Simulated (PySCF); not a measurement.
Al2(mu-F)2(Me)4 (C₄H₁₂Al₂F₂), SMILES [CH3][Al]([CH3])[F].[CH3][Al]([CH3])[F] (of the two monomers; the molecule is their bridged dimer), neutral, multiplicity 1.

Geometry: PBE0-D3(BJ)/def2-SVP. The isomer is the one that the SMILES or the coordinates give; other isomers of the formula were not compared.

All values below come from ωB97X/def2-SVP (PySCF).

The molecule is in vacuum.

Problem. Estimate the frontier levels, gap, dipole moment and polarisability. (An estimate is asked for; the answer gives what the named calculation found.)

Solution. 
- highest occupied level: -10.13 eV
- lowest empty level: 2.70 eV
- orbital gap: 12.84 eV
- dipole moment: 0.000 e·Å
- quadrupole, principal values (traceless, Buckingham form, about the centre of nuclear charge): -4.65, 2.00, 2.65 D·Å
- mean static polarisability: 81.1 bohr³ (12.01 Å³)
- polarisability, principal values: 67.2, 86.9, 89.0 bohr³
